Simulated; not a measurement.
The numbers below are computed, except where a source is named.
Kr4+, configuration [Ar] 3d8 4s2 4p2 4d2 (not the ground configuration). Level of theory: non-relativistic Kohn-Sham, PBE, spin-unpolarised, spherical densities, point nucleus (a radial shooting solver on a logarithmic mesh with Libxc functionals).

Radial electron density D(r) = 4 pi r^2 rho(r):

r (bohr)  D(r) (e/bohr)
0.001395         0.7141
0.001611         0.9378
0.001845          1.210
0.002131          1.581
0.002461          2.060
0.00282           2.634
0.003256          3.405
0.003761          4.379
0.004309          5.526
0.004976          7.025
0.005747          8.864
0.006584          10.96
0.007604          13.58
0.008711          16.46
0.01006           19.93
0.01162           23.78
0.01331           27.67
0.01537           31.87
0.01775           35.91
0.02034           39.31
0.02349           42.12
0.02713           43.81
0.03108           44.18
0.0359            43.29
0.04146           41.36
0.0475            39.15
0.05485           37.26
0.06335           36.73
0.07258           38.11
0.08382           41.60
0.0968            46.39
0.1109            50.66
0.1281            53.07
0.1467            52.05
0.1695            47.27
0.1957            40.10
0.2242            33.57
0.259             29.44
0.2991            29.34
0.3426            31.93
0.3957            34.77
0.457             34.81
0.5236            31.12
0.6046            24.23
0.6983            16.66
0.8               10.96
0.9239            7.418
1.067             6.008
1.222             5.572
1.412             5.062
1.63              4.108
1.868             2.947
2.157             1.787
2.472            0.9717
2.854            0.4410
3.297            0.1700
3.777           0.05765
4.362           0.01444
5.037          0.002687
5.771         0.0003979

D(r) has 3 maxima, at r = 0.0303, 0.132, 0.425 bohr, and minima at 0.0614, 0.278 bohr, inside which lie 2.07, 11.04 electrons.

Run time: the run behind this took 0.09 s of wall time on one thread (processor not recorded).
